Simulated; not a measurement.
Someone proposes this structure and relaxes it. C2H6GaN (intended: SMILES C=[C](N)[GaH2]), positions of C1 and N3 exchanged.

```xyz
10

C     -1.4255    -0.7757     0.0221
C     -0.2848     0.0363     0.0117
N     -0.2402     1.3392     0.0961
Ga     1.5692    -0.9401    -0.1584
H      0.6514     1.9438     0.0860
H     -1.1773     1.8668     0.1844
H     -1.7403    -1.2835     0.8861
H     -2.0190    -0.9165    -0.8278
H      2.3144    -0.3148    -1.4613
H      2.3522    -0.9555     1.1611
```
Charge 0, spin multiplicity 1.

Task: Does this structure survive relaxation with PBE0/def2-TZVP, restricted as run, and what comes out?

Result: After 20 energy evaluations the energy has fallen by 302.7 kJ/mol and it is the intended molecule with like atoms exchanged. The end point (C1): minimum.

Final geometry:
Bonds (Å): C1–C2 1.345, C1–H7 1.082, C1–H8 1.090, C2–N3 1.381, C2–Ga4 1.960, N3–H5 1.005, N3–H6 1.009, Ga4–H9 1.575, Ga4–H10 1.566; angles (°): C2–C1–H7 120.8, C2–C1–H8 122.5, H7–C1–H8 116.8, C1–C2–N3 123.3, C1–C2–Ga4 116.5, N3–C2–Ga4 120.1, C2–N3–H5 117.5, C2–N3–H6 117.3, H5–N3–H6 113.5, C2–Ga4–H9 119.8, C2–Ga4–H10 118.1, H9–Ga4–H10 122.1.

The multiplicity was held at 1; other spin states were not compared, and one may lie lower. Bonds are judged by distance (1.2 times the sum of covalent radii, 1.32 for bridging hydrogen, 1.5 where pieces are held stiffly; atoms across a flat four-ring of two O, N, S or halogen bridges, and doubly bridged s-block atoms, are not joined).
